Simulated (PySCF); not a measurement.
Pm(NC)3 at several levels of theory

Computed with PySCF 2.14.0 (density fitting, no spin-orbit coupling) at the geometry relaxed with PBE0:

```xyz
7
Pm(NC)3 (singlet in the valence; each metal's 4f electrons, 4 of them, lie in its core potential, out of spins and levels)
Pm    0.0000    0.0000    0.0000
N     2.2648    0.0000    0.0000
C     3.4519    0.0000    0.0000
N    -1.1324    1.9614    0.0000
C    -1.7259    2.9895    0.0000
N    -1.1324   -1.9614    0.0000
C    -1.7260   -2.9894    0.0000
```

```
 level                                                 basis    state  HOMO (eV)  gap (eV)  charge on Pm1 (e)  population of f-type functions on Pm1 (polarisation alone where 4f lies in the core)  dipole about the centre of mass (D)  largest force component (eV/Å)
  PBE0     Pm lcecp-1-SVP with ECP50, N def2-SVP, C def2-SVP  singlet      -8.67      5.20               1.43                                                                                  0.07                                 0.00                            0.00
revPBE                                              the same  singlet      -7.03      2.86               1.28                                                                                  0.07                                 0.00                            1.61
  PBE0  Pm lcecp-1-TZVP with ECP50, N def2-TZVP, C def2-TZVP  singlet      -8.81      5.35               1.80                                                                                  0.07                                 0.00                            0.93
```

In the lcecp rows the 4f levels are missing from HOMO and gap, and the state counts the valence alone.

Charges are Mulliken's, which hang on the basis. The relaxation used the grid (50, 194), these runs (75, 302) or, all-electron (x2c bases, spin-free X2C Hamiltonian), (99, 590).

Problem. What does wB97X with Pm lcecp-1-SVP with ECP50, N def2-SVP, C def2-SVP give here?

Solution. state singlet, HOMO (eV) -11.26, gap (eV) 9.89, charge on Pm1 (e) 1.45, population of f-type functions on Pm1 (polarisation alone where 4f lies in the core) 0.07, dipole about the centre of mass (D) 0.00, largest force component (eV/Å) 0.41. Time: 8.8 s on 2 threads of Arm Neoverse V1, with other jobs on the host, from an already converged density.

In the first row's basis the gap widens with exact exchange: 2.9 eV for revPBE (none); 5.2 eV for PBE0 (a fixed share); 9.9 eV for wB97X (rising or full at long range).

A frequency check found unstable modes (1, the lowest at -23 cm⁻¹), so the relaxed geometry is a saddle point, or these are noise. An lcecp potential fixes the number of 4f electrons, so in runs with it no electron can move into or out of that shell.
